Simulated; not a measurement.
A geometry optimisation was started from the structure below. C2H8GaN (intended: SMILES CN[CH2][GaH2]), torsions set: C1-N2-C3-Ga4 = -60 deg, H5-C1-N2-C3 = -120 deg, N2-C3-Ga4-H11 = 180 deg.

```xyz
12

C     -1.1072     1.0827    -0.3086
N     -1.0353    -0.3652    -0.3794
C     -0.0525    -0.9212     0.5067
Ga     1.7573    -0.3183     0.1816
H     -2.1571     1.3212     0.0073
H     -0.8273     1.5740    -1.2585
H     -0.4255     1.5040     0.4566
H     -0.7602    -0.6343    -1.3618
H     -0.3762    -0.6304     1.5377
H     -0.1739    -2.0355     0.4855
H      2.9211    -0.9346     1.1802
H      2.2368     0.3576    -1.0473
```
Charge 0, spin multiplicity 1.

Q: Describe the outcome of relaxing it with B3LYP (VWN5)/def2-TZVP, restricted.

A: After 20 energy evaluations the energy has fallen by 52.2 kJ/mol and the intended bonds are there. The end point (C1): minimum. The set torsions now read -68, -67, 170°.

Final geometry:
```xyz
12

C     -1.1514     1.1112    -0.3393
N     -0.9898    -0.3176    -0.5346
C     -0.1007    -0.9356     0.4469
Ga     1.8588    -0.4548     0.3725
H     -1.6856     1.2951     0.5966
H     -1.7442     1.5338    -1.1517
H     -0.1951     1.6656    -0.2878
H     -0.6551    -0.4982    -1.4735
H     -0.4914    -0.7359     1.4488
H     -0.1469    -2.0263     0.3360
H      2.8657    -0.8660     1.5195
H      2.4359     0.2288    -0.9334
```

Another start of this set ends 16.14 kJ/mol lower at this level (bonds 1 C–Ga, 5 C–H, 2 C–N, 2 Ga–H, 1 Ga–N, 1 H–N; C1). Bonds are judged by distance (1.2 times the sum of covalent radii, 1.32 for bridging hydrogen, 1.5 where pieces are held stiffly; atoms across a flat four-ring of two O, N, S or halogen bridges, and doubly bridged s-block atoms, are not joined).
